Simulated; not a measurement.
**Question.** Name a neutral molecule of C, F, N, O, Si and H with HOMO–LUMO gap (ωB97M-V/def2-TZVPP) between 13.40 and 13.70 eV and HOMO energy (PBE/def2-TZVPP) between -7.65 and -7.35 eV (PBE0-D4/def2-TZVP geometry).

**Answer.** `CO[SiH](F)N=C=O` (13.60 eV, -7.37 eV). Other molecules can fit too; these were computed, each in one conformer that needn't be the lowest.

Wall time of a run on this molecule: PBE0-D4/def2-TZVP relaxation, 76 s. It ran on one NVIDIA H100 GPU, with 2 threads of AMD EPYC 7R13. Shared host and GPU; development build.
